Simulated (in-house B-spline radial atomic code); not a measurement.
# Response and correlation of At⁵⁵⁺

Closed shell [Ar] 3d10 4s2. Computed with an all-electron radial atomic-structure program (B-spline basis): Dirac-Hartree-Fock, relativistic RPA (time-dependent Dirac-Hartree-Fock) for the response and second-order many-body perturbation theory for correlation, no-pair Dirac-Coulomb Hamiltonian, finite nucleus.

| multipole (bohr³, bohr⁵, bohr⁷) | uncoupled | coupled RPA |
| --- | --- | --- |
| dipole | 0.014278 | 0.01551 |
| quadrupole | 0.00057746 | ? |
| octupole | 4.8733e-05 | 5.1236e-05 |

(1) What is the coupled quadrupole polarisability?

(2) Which subshells carry the dipole polarisability?

(3) What does the dipole shielding factor come to?

Dipole polarisability at imaginary frequency:

| u (Eh) | α(iu) (bohr³) |
| --- | --- |
| 0 | 0.01551 |
| 8.38 | 0.007815 |
| 21 | 0.003392 |
| 41.9 | 0.001714 |
| 62.9 | 0.001211 |
| 83.8 | 0.0009462 |
| 126 | 0.0006332 |
| 168 | 0.0004508 |
| 210 | 0.0003347 |
| 293 | 0.0002043 |
| 419 | 0.0001143 |
| 629 | 5.658e-05 |
| 838 | 3.377e-05 |
| 1260 | 1.588e-05 |
| 2100 | 6.01e-06 |
| 4190 | 1.568e-06 |

(4) What dispersion coefficients follow for two such ions (the dispersion part alone)?

Lowest J = 1 odd-parity excitations:

```csv
energy (eV),oscillator strength,leading channel,weight
119.02,0.131,4s1/2 → p1/2,0.995
343.13,1.19,4s1/2 → p3/2,0.995
1494.6,0.219,4s1/2 → p1/2,1.0
1594.9,0.163,4s1/2 → p3/2,1.0
2182.7,0.065,4s1/2 → p1/2,1.0
2237.9,0.0652,4s1/2 → p3/2,1.0
2447,0.171,3d3/2 → p1/2,0.998
2527.7,0.23,3d5/2 → p3/2,0.997
```

Second-order correlation energy by the highest angular momentum of the excited pair (hartree): s -0.03114, p -0.2824, d -0.5148, f -0.6536, g -0.2004, h -0.08602, i -0.03869, k -0.01955.

(5) What is the second-order correlation energy at the partial-wave limit?

Answers

(1) 0.00061652 atomic units, +7 % against the uncoupled value.

(2) 4s1/2 96.0 %, 3d5/2 1.9 %, 3d3/2 1.2 %.

(3) The dipole shielding factor is 0.352, against the exact N/Z = 30/85 = 0.353 of the non-relativistic theorem.

(4) C6 = (3/π)∫α(iu)²du = 0.001704 hartree·bohr⁶ and C8 = 0.0005262 hartree·bohr⁸.

(5) The listed waves sum to -1.8266 hartree; extrapolating the increments as (l + 1/2)⁻⁴ gives -1.8666 hartree, -1.69 eV per electron.

Run time: the calculation behind this took 4.3 s on one thread (processor not recorded).
